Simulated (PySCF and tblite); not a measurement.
Results of a calculation; reference values are marked as such.
System: C₆H₄N₂O₂, numbered as in [CH3:1]/[C:2]([C:3](=[O:4])[C:5]#[N:6])=[C:7](/[OH:8])[C:9]#[N:10].

The path came from a restrained scan, a climbing-image band and a saddle search at GFN2-xTB; energies are PBE0/pcSseg-1 + D3(BJ), IEF-PCM chloroform//GFN2-xTB, thermal terms GFN2-xTB. Rates follow Eyring's equation with the number of equivalent paths and no tunnelling. Programs: tblite and PySCF.

(1) What barrier does the rotation about the C3–C2 bond (torsion O4–C3–C2–C1 from 180° to 359°, rising) meet, and how fast is it at 298 K?

Results:

(1) The electronic barrier is 15.7 kcal/mol and ΔG‡(298 K) 15.2 kcal/mol, over a C1 saddle with an imaginary mode of 74i cm⁻¹ (GFN2-xTB). With 2 equivalent paths, k is 86 s⁻¹, a mean lifetime of the start of 12 ms against this motion. The end lies 7.0 kcal/mol above the start in free energy.
